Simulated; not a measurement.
Reactions of C$_{3}$H$_{7}$BS (`B1CCCS1`).

Isolated molecules relaxed with PBE0-D4/def2-TZVP; ΔE leaves out vibrations. CCSD(T)/CBS adds triple-zeta CCSD(T) − MP2 to the extrapolated MP2 energy (def2 sets, frozen cores). This one scheme is used for every species, atoms too. DFT in def2-TZVPP. Open shells (•) are unrestricted, without spin–orbit coupling. Spin–orbit coupling would lower the free atoms: a little for B, C, S. Each species was taken in one conformer, which may not be the lowest. Close contacts that the SMILES don't draw, and that count in the energies: S···B 2.24 Å in `CBC(C)=S`.

```csv
reaction,CCSD(T)/CBS(def2) (eV)
`B1CCCS1` → `SC1CBC1`,2.13
`B1CCCS1` → `BCC(C)=S`,2.01
`B1CCCS1` → `CBC(C)=S`,1.48
`B1CCCS1` → `CB(C)C=S`,1.29
`B1CCCS1` → `B/C=C(\C)S`,?
`B1CCCS1` → B• + 3 C• + 7 H• + S•,?
```

(1) Fill in the missing values. (Best estimate.)

Largest T1 diagnostic: 0.018, for `CBC(C)=S`.

## Answers

(1) Computed: `B1CCCS1` → `B/C=C(\C)S`: +1.86 eV; `B1CCCS1` → B• + 3 C• + 7 H• + S•: +49.46 eV.

Wall-clock times of runs on species here (12 atoms): PBE0-D4/def2-TZVPP single point (6 runs), 1.6 to 5.5 s each; PBE0-D4/def2-TZVP vibrational analysis, 5 min. They ran on 4 threads of Arm Neoverse V1 or Intel Xeon Platinum 8581C (where recorded). Some hosts were shared, and the program was a development build.
